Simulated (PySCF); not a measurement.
PySCF input file for Al(F)(Br)(Et) (C2H5AlBrF), SMILES C[CH2][Al]([F])[Br], PBE/def2-TZVP. The structure is a stationary point at B3LYP-D3(BJ)/def2-SVP. The structure was generated by enumeration; whether it is a known compound was not checked. One conformer was computed; it need not be the lowest.

```python
import numpy as np
from pyscf import gto, scf, dft, lo
from pyscf.data import radii
from pyscf.prop.polarizability import rks as pol

mol = gto.M(
    atom='''
    Al   -0.24513562   -0.50870152   -0.11235561
    F    -0.50516944   -1.91401200    0.74337733
    Br    0.80620439    1.15544761    0.99292013
    C    -0.82666607   -0.33528592   -1.96024049
    C    -1.50558864   -1.56844582   -2.57552204
    H     0.06041706   -0.03673591   -2.54942018
    H    -1.49417574    0.54566464   -2.00364986
    H    -2.41219539   -1.85580682   -2.01941342
    H    -0.83855996   -2.44532565   -2.57397620
    H    -1.80582370   -1.38684461   -3.62094301
    ''',
    basis='def2-TZVP',
    charge=0,
    spin=0,
    max_memory=1600,
    verbose=4,
)
mf = dft.RKS(mol, xc='pbe').density_fit(auxbasis='def2-universal-jkfit')
mf.grids.level = 3
mf.conv_tol = 1e-10
mf.max_cycle = 100
mf.kernel()
mf.analyze()

# [left out here: the lines that compute and print the populations, bond orders and multipoles]
```

Program output:

```
PySCF version 2.14.0

[INPUT] verbose = 4
[INPUT] num. atoms = 10
[INPUT] num. electrons = 74
[INPUT] charge = 0
[INPUT] spin (= nelec alpha-beta = 2S) = 0
[INPUT] symmetry False subgroup None
[INPUT] Mole.unit = angstrom
[INPUT] Symbol           X                Y                Z      unit          X                Y                Z       unit  Magmom
[INPUT]  1 Al    -0.245135620000  -0.508701520000  -0.112355610000 AA   -0.463239185175  -0.961306551950  -0.212321331458 Bohr   0.0
[INPUT]  2 F     -0.505169440000  -1.914012000000   0.743377330000 AA   -0.954631888100  -3.616958479131   1.404779560910 Bohr   0.0
[INPUT]  3 Br     0.806204390000   1.155447610000   0.992920130000 AA    1.523505497522   2.183479534183   1.876347109268 Bohr   0.0
[INPUT]  4 C     -0.826666070000  -0.335285920000  -1.960240490000 AA   -1.562172468771  -0.633598562223  -3.704317664383 Bohr   0.0
[INPUT]  5 C     -1.505588640000  -1.568445820000  -2.575522040000 AA   -2.845150185856  -2.963933041019  -4.867031283381 Bohr   0.0
[INPUT]  6 H      0.060417060000  -0.036735910000  -2.549420180000 AA    0.114171696651  -0.069420808837  -4.817705916639 Bohr   0.0
[INPUT]  7 H     -1.494175740000   0.545664640000  -2.003649860000 AA   -2.823582930569   1.031156725459  -3.786349484923 Bohr   0.0
[INPUT]  8 H     -2.412195390000  -1.855806820000  -2.019413420000 AA   -4.558388646038  -3.506966629900  -3.816138296071 Bohr   0.0
[INPUT]  9 H     -0.838559960000  -2.445325650000  -2.573976200000 AA   -1.584648663426  -4.620995763874  -4.864110069149 Bohr   0.0
[INPUT] 10 H     -1.805823700000  -1.386844610000  -3.620943010000 AA   -3.412512222249  -2.620756490229  -6.842590601558 Bohr   0.0

nuclear repulsion = 372.294018868307
number of shells = 82
number of NR pGTOs = 344
number of NR cGTOs = 208
basis = def2-TZVP
ecp = {}


[settings echo left out]
init E= -2994.13387605261
  HOMO = -0.310230769639148  LUMO = -0.0843754432697641  gap/eV = 6.14584
[...]
MO #165 energy= 3.26653205385157   occ= 0
MO #166 energy= 3.27552472579985   occ= 0
MO #167 energy= 3.314137087453     occ= 0
MO #168 energy= 3.39881379570069   occ= 0
MO #169 energy= 3.40507464937755   occ= 0
MO #170 energy= 3.49098239081707   occ= 0
MO #171 energy= 3.54047931551683   occ= 0
MO #172 energy= 3.63165951629563   occ= 0
MO #173 energy= 3.66605031981917   occ= 0
MO #174 energy= 3.80231447150842   occ= 0
MO #175 energy= 3.8127729696416    occ= 0
MO #176 energy= 3.86088993445193   occ= 0
MO #177 energy= 3.90208531707555   occ= 0
MO #178 energy= 3.9068464058795    occ= 0
MO #179 energy= 3.91996806057191   occ= 0
MO #180 energy= 3.97071163249238   occ= 0
MO #181 energy= 4.07880879926523   occ= 0
MO #182 energy= 4.08393215573398   occ= 0
MO #183 energy= 4.1042457860191    occ= 0
MO #184 energy= 4.21127458765386   occ= 0
MO #185 energy= 4.26606843648505   occ= 0
MO #186 energy= 4.31194064675132   occ= 0
MO #187 energy= 4.39514968857355   occ= 0
MO #188 energy= 4.67897446284567   occ= 0
MO #189 energy= 6.73407755305259   occ= 0
MO #190 energy= 6.74293143090654   occ= 0
MO #191 energy= 6.75303706817745   occ= 0
MO #192 energy= 6.75311151995843   occ= 0
MO #193 energy= 6.7580912214435    occ= 0
MO #194 energy= 6.7591857434052    occ= 0
MO #195 energy= 6.76145671097779   occ= 0
MO #196 energy= 7.27715576995195   occ= 0
MO #197 energy= 7.70535339772628   occ= 0
MO #198 energy= 8.17841398910078   occ= 0
MO #199 energy= 8.20928470600128   occ= 0
MO #200 energy= 8.36438908664501   occ= 0
MO #201 energy= 8.46555644315163   occ= 0
MO #202 energy= 8.52818986979786   occ= 0
MO #203 energy= 9.02290330218126   occ= 0
MO #204 energy= 9.39378805739826   occ= 0
MO #205 energy= 9.55623763875784   occ= 0
MO #206 energy= 21.9672315270134   occ= 0
MO #207 energy= 21.9955468566218   occ= 0
MO #208 energy= 56.3940866772602   occ= 0
 ** Mulliken pop on meta-lowdin orthogonal AOs  **
 ** Mulliken pop  **
pop of  0 Al 1s           1.99997
pop of  0 Al 2s           1.99935
pop of  0 Al 3s           0.78394
pop of  0 Al 4s           0.00878
pop of  0 Al 5s           0.00026
pop of  0 Al 2px          1.99968
pop of  0 Al 2py          1.99973
pop of  0 Al 2pz          1.99975
pop of  0 Al 3px          0.30570
pop of  0 Al 3py          0.34866
pop of  0 Al 3pz          0.47815
pop of  0 Al 4px          0.00440
pop of  0 Al 4py          0.01140
pop of  0 Al 4pz          0.01016
pop of  0 Al 5px          0.00047
pop of  0 Al 5py          0.00079
pop of  0 Al 5pz          0.00056
pop of  0 Al 6px          0.00013
pop of  0 Al 6py          0.00047
pop of  0 Al 6pz          0.00042
pop of  0 Al 3dxy         0.00955
pop of  0 Al 3dyz         0.00589
pop of  0 Al 3dz^2        0.00724
pop of  0 Al 3dxz         0.00451
pop of  0 Al 3dx2-y2      0.00773
pop of  0 Al 4dxy         0.00095
pop of  0 Al 4dyz         0.00328
pop of  0 Al 4dz^2        0.00138
pop of  0 Al 4dxz         0.00098
pop of  0 Al 4dx2-y2      0.00100
pop of  0 Al 4f-3         0.00072
pop of  0 Al 4f-2         0.00088
pop of  0 Al 4f-1         0.00105
pop of  0 Al 4f+0         0.00069
pop of  0 Al 4f+1         0.00049
pop of  0 Al 4f+2         0.00062
pop of  0 Al 4f+3         0.00074
pop of  1 F 1s            1.99995
pop of  1 F 2s            1.83957
pop of  1 F 3s            0.00146
pop of  1 F 4s            0.00027
pop of  1 F 5s            0.00004
pop of  1 F 2px           1.89114
pop of  1 F 2py           1.86325
pop of  1 F 2pz           1.89879
pop of  1 F 3px           0.00154
pop of  1 F 3py           0.00111
pop of  1 F 3pz           0.00186
pop of  1 F 4px           0.00010
pop of  1 F 4py           0.00058
pop of  1 F 4pz           0.00026
pop of  1 F 3dxy          0.00111
pop of  1 F 3dyz          0.00229
pop of  1 F 3dz^2         0.00083
pop of  1 F 3dxz          0.00048
pop of  1 F 3dx2-y2       0.00160
pop of  1 F 4dxy          0.00019
pop of  1 F 4dyz          0.00045
pop of  1 F 4dz^2         0.00014
pop of  1 F 4dxz          0.00009
pop of  1 F 4dx2-y2       0.00031
pop of  1 F 4f-3          0.00002
pop of  1 F 4f-2          0.00002
pop of  1 F 4f-1          0.00003
pop of  1 F 4f+0          0.00002
pop of  1 F 4f+1          0.00000
pop of  1 F 4f+2          0.00004
pop of  1 F 4f+3          0.00002
pop of  2 Br 1s           1.99997
pop of  2 Br 2s           1.99923
pop of  2 Br 3s           1.99888
pop of  2 Br 4s           1.88633
pop of  2 Br 5s           0.00124
pop of  2 Br 6s           0.00186
pop of  2 Br 2px          1.99998
pop of  2 Br 2py          1.99998
pop of  2 Br 2pz          1.99998
pop of  2 Br 3px          1.99972
pop of  2 Br 3py          1.99970
pop of  2 Br 3pz          1.99972
pop of  2 Br 4px          1.80927
pop of  2 Br 4py          1.73182
pop of  2 Br 4pz          1.83493
pop of  2 Br 5px          0.00066
pop of  2 Br 5py          0.00076
pop of  2 Br 5pz          0.00136
pop of  2 Br 6px          0.00033
pop of  2 Br 6py          0.00055
pop of  2 Br 6pz          0.00034
pop of  2 Br 3dxy         1.99987
pop of  2 Br 3dyz         1.99987
pop of  2 Br 3dz^2        1.99987
pop of  2 Br 3dxz         1.99988
pop of  2 Br 3dx2-y2      1.99987
pop of  2 Br 4dxy         0.00382
pop of  2 Br 4dyz         0.00451
pop of  2 Br 4dz^2        0.00184
pop of  2 Br 4dxz         0.00214
pop of  2 Br 4dx2-y2      0.00262
pop of  2 Br 5dxy         0.00034
pop of  2 Br 5dyz         0.00047
pop of  2 Br 5dz^2        0.00025
pop of  2 Br 5dxz         0.00026
pop of  2 Br 5dx2-y2      0.00031
pop of  2 Br 6dxy         0.00002
pop of  2 Br 6dyz         0.00001
pop of  2 Br 6dz^2        0.00001
pop of  2 Br 6dxz         0.00001
pop of  2 Br 6dx2-y2      0.00002
pop of  2 Br 4f-3         0.00019
pop of  2 Br 4f-2         0.00047
pop of  2 Br 4f-1         0.00022
pop of  2 Br 4f+0         0.00024
pop of  2 Br 4f+1         0.00007
pop of  2 Br 4f+2         0.00026
pop of  2 Br 4f+3         0.00027
pop of  3 C 1s            1.99985
pop of  3 C 2s            1.06710
pop of  3 C 3s            0.00136
pop of  3 C 4s            0.00232
pop of  3 C 5s            0.00024
pop of  3 C 2px           1.10978
pop of  3 C 2py           1.07108
pop of  3 C 2pz           1.23192
pop of  3 C 3px           0.00116
pop of  3 C 3py           0.00149
pop of  3 C 3pz           0.00209
pop of  3 C 4px           0.00029
pop of  3 C 4py           0.00041
pop of  3 C 4pz           0.00066
pop of  3 C 3dxy          0.00083
pop of  3 C 3dyz          0.00035
pop of  3 C 3dz^2         0.00090
pop of  3 C 3dxz          0.00040
pop of  3 C 3dx2-y2       0.00076
pop of  3 C 4dxy          0.00025
pop of  3 C 4dyz          0.00029
pop of  3 C 4dz^2         0.00029
pop of  3 C 4dxz          0.00042
pop of  3 C 4dx2-y2       0.00010
pop of  3 C 4f-3          0.00014
pop of  3 C 4f-2          0.00019
pop of  3 C 4f-1          0.00008
pop of  3 C 4f+0          0.00041
pop of  3 C 4f+1          0.00028
pop of  3 C 4f+2          0.00006
pop of  3 C 4f+3          0.00054
pop of  4 C 1s            1.99985
pop of  4 C 2s            1.02992
pop of  4 C 3s            0.00201
pop of  4 C 4s            0.00072
pop of  4 C 5s            0.00002
pop of  4 C 2px           1.11124
pop of  4 C 2py           1.06093
pop of  4 C 2pz           1.11257
pop of  4 C 3px           0.00174
pop of  4 C 3py           0.00210
pop of  4 C 3pz           0.00170
pop of  4 C 4px           0.00026
pop of  4 C 4py           0.00040
pop of  4 C 4pz           0.00042
pop of  4 C 3dxy          0.00092
pop of  4 C 3dyz          0.00054
pop of  4 C 3dz^2         0.00080
pop of  4 C 3dxz          0.00073
pop of  4 C 3dx2-y2       0.00043
pop of  4 C 4dxy          0.00019
pop of  4 C 4dyz          0.00007
pop of  4 C 4dz^2         0.00025
pop of  4 C 4dxz          0.00012
pop of  4 C 4dx2-y2       0.00012
pop of  4 C 4f-3          0.00014
pop of  4 C 4f-2          0.00021
pop of  4 C 4f-1          0.00015
pop of  4 C 4f+0          0.00048
pop of  4 C 4f+1          0.00030
pop of  4 C 4f+2          0.00006
pop of  4 C 4f+3          0.00051
pop of  5 H 1s            0.85915
pop of  5 H 2s            0.00349
pop of  5 H 3s            0.00228
pop of  5 H 2px           0.00037
pop of  5 H 2py           0.00012
pop of  5 H 2pz           0.00035
pop of  6 H 1s            0.85918
pop of  6 H 2s            0.00349
pop of  6 H 3s            0.00227
pop of  6 H 2px           0.00023
pop of  6 H 2py           0.00035
pop of  6 H 2pz           0.00026
pop of  7 H 1s            0.87710
pop of  7 H 2s            0.00342
pop of  7 H 3s            0.00234
pop of  7 H 2px           0.00043
pop of  7 H 2py           0.00013
pop of  7 H 2pz           0.00016
pop of  8 H 1s            0.87742
pop of  8 H 2s            0.00341
pop of  8 H 3s            0.00233
pop of  8 H 2px           0.00022
pop of  8 H 2py           0.00043
pop of  8 H 2pz           0.00006
pop of  9 H 1s            0.87603
pop of  9 H 2s            0.00359
pop of  9 H 3s            0.00236
pop of  9 H 2px           0.00010
pop of  9 H 2py           0.00012
pop of  9 H 2pz           0.00050
 [note: PySCF takes these on meta-Lowdin orbitals]
 ** Mulliken atomic charges  **
charge of    0Al =      0.99953
charge of    1F =     -0.50756
charge of    2Br =     -0.28434
charge of    3C =     -0.49603
charge of    4C =     -0.32990
charge of    5H =      0.13424
charge of    6H =      0.13422
charge of    7H =      0.11642
charge of    8H =      0.11612
charge of    9H =      0.11730
Dipole moment(X, Y, Z, Debye): -0.62777,  0.30704, -2.13751
Mulliken charges [ 0.6055 -0.3    -0.2258 -0.3752 -0.345   0.1349  0.1343  0.1246  0.1238
  0.1229] spin [0. 0. 0. 0. 0. 0. 0. 0. 0. 0.]
lowdin charges [-0.2295 -0.0041  0.2866 -0.4225 -0.3259  0.1615  0.1616  0.1267  0.1265
  0.1193] spin [0. 0. 0. 0. 0. 0. 0. 0. 0. 0.]
meta_lowdin charges [ 0.9995 -0.5076 -0.2843 -0.496  -0.3299  0.1342  0.1342  0.1164  0.1161
  0.1173] spin [0. 0. 0. 0. 0. 0. 0. 0. 0. 0.]
IAO charges [ 1.1105 -0.5424 -0.2816 -0.6339 -0.4136  0.1627  0.1627  0.1447  0.1444
  0.1464] spin [0. 0. 0. 0. 0. 0. 0. 0. 0. 0.]
bond order Al1-F2: Mayer 1.144, Wiberg (Lowdin) 1.719
bond order Al1-Br3: Mayer 1.190, Wiberg (Lowdin) 1.983
bond order Al1-C4: Mayer 1.028, Wiberg (Lowdin) 1.110
bond order Al1-C5: Mayer 0.028, Wiberg (Lowdin) 0.189
bond order C4-C5: Mayer 1.001, Wiberg (Lowdin) 1.319
bond order Al1-H6: Mayer 0.030, Wiberg (Lowdin) 0.118
bond order C4-H6: Mayer 0.923, Wiberg (Lowdin) 0.822
bond order Al1-H7: Mayer 0.030, Wiberg (Lowdin) 0.119
bond order C4-H7: Mayer 0.923, Wiberg (Lowdin) 0.821
bond order C5-H8: Mayer 0.967, Wiberg (Lowdin) 0.903
bond order C5-H9: Mayer 0.967, Wiberg (Lowdin) 0.903
bond order C5-H10: Mayer 0.957, Wiberg (Lowdin) 0.905
dipole / D [-0.6278  0.307  -2.1375] traceless quadrupole (Buckingham) / D A [[ 4.3334 -3.1632 -0.29  ]
 [-3.1632 -5.2748  3.4113]
 [-0.29    3.4113  0.9413]]
ESP charges [ 0.6571 -0.3635 -0.2486  0.0045  0.0418 -0.0351 -0.0342 -0.0087 -0.0077
 -0.0057]
Isotropic polarizability 70.1871861821
Polarizability anisotropy 11.4687955261
 [note: PySCF takes this from the diagonal elements alone (xx 63.58, yy 70.16, zz 76.82 bohr^3), so it depends on the axes; with the off-diagonal elements (xy 9.39, xz 11.58, yz 10.72 bohr^3) the true anisotropy is much larger]
```

Self-consistency was reached.

Cost: very roughly 100 core-seconds.
